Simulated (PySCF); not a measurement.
PySCF input file for Ga(H)2(OH)(PH3) (GaH6OP), SMILES P.[OH][GaH2] (of its parts, which are bonded in the computed structure), neutral, multiplicity 1, C-PCM-PBE0/def2-SVP. Geometry optimised at B3LYP-D3(BJ)/def2-SVP. The structure was generated by enumeration; whether it is a known compound was not checked.

```python
import numpy as np
from pyscf import gto, scf, dft
from pyscf.solvent import pcm

mol = gto.M(
    atom='''
    Ga   -0.60534301   -0.04750673    0.64580327
    H    -0.04336059   -0.98707113    1.77914279
    H    -1.97758182   -0.19937975   -0.09705918
    O     0.07717306    1.64056803    0.53600336
    H     0.77039413    1.81509157    1.18457713
    P     1.00254139   -0.68401701   -1.41982582
    H     2.36714586   -0.36519450   -1.19204079
    H     0.78193828    0.21009593   -2.49843539
    H     1.21159208   -1.86512259   -2.18672567
    ''',
    basis='def2-SVP',
    charge=0,
    spin=0,
    max_memory=1600,
    verbose=3,
)
mf = dft.RKS(mol, xc='pbe0').density_fit(auxbasis='def2-universal-jkfit')
mf.grids.level = 3
mf.conv_tol = 1e-9
mf.max_cycle = 100
mf.kernel()
res = {}
for name, eps in {'water': 78.355, 'acetone': 20.493, 'tetrahydrofuran': 7.4257}.items():
    s = mf.PCM()
    s.with_solvent.method, s.with_solvent.eps, s.with_solvent.lebedev_order = 'C-PCM', eps, 29
    s.kernel(mf.make_rdm1())
    res[name] = (s.e_tot, eps, s.dip_moment(), s.mo_energy, s.converged)
    print(f'{name}: electrostatic solvation free energy {(s.e_tot - mf.e_tot) * 627.509474:.3f} kcal/mol')
```

Program output:

```
converged SCF energy = -2344.15560824194

WARN: PCM is an experimental feature. It is still in testing.
Features and APIs may be changed in the future.

converged SCF energy = -2344.16809525106
Dipole moment(X, Y, Z, Debye):  3.48953, -2.01069, -2.11588
water: electrostatic solvation free energy -7.836 kcal/mol

WARN: PCM is an experimental feature. It is still in testing.
Features and APIs may be changed in the future.

converged SCF energy = -2344.16756861506
Dipole moment(X, Y, Z, Debye):  3.45154, -1.99039, -2.09654
acetone: electrostatic solvation free energy -7.505 kcal/mol

WARN: PCM is an experimental feature. It is still in testing.
Features and APIs may be changed in the future.

converged SCF energy = -2344.16633966545
Dipole moment(X, Y, Z, Debye):  3.36469, -1.94376, -2.05172
tetrahydrofuran: electrostatic solvation free energy -6.734 kcal/mol
```

The run converged.

Cost: around 100 core-seconds (rough).
